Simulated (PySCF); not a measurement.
Level of theory: PySCF with TPSSh-D3(BJ)/def2-TZVP // BP86-D3(BJ)/def2-SVP. All species are isolated molecules in the gas phase. One relaxed conformer stands for a flexible species; it need not be the lowest. 

Reference species: [Mo(OH)2(CH3)4] (neutral, multiplicity 1).

| Property | Value |
|---|---|
| charge on the central atom (Mulliken) | 1.19 e |
| LUMO | -2.64 eV |
| mean distance from the central atom to its bonded neighbours | 2.086 Å |
| coordination number | 6 |

After one change: the charge on the central atom (Mulliken) goes up by 0.11 e; the LUMO falls by 0.93 eV; the mean distance from the central atom to its bonded neighbours decreases by 0.075 Å; the coordination number hardly moves.

Question: What was changed between the two runs? The new species is one of these.
A) [Mo(CH3)6]
B) [Mo(OH)3(CH3)3]
C) [Mo(OH)(CH3)5]
D) [Mo(OH)4(CH3)2]

Answer: D, [Mo(OH)4(CH3)2]
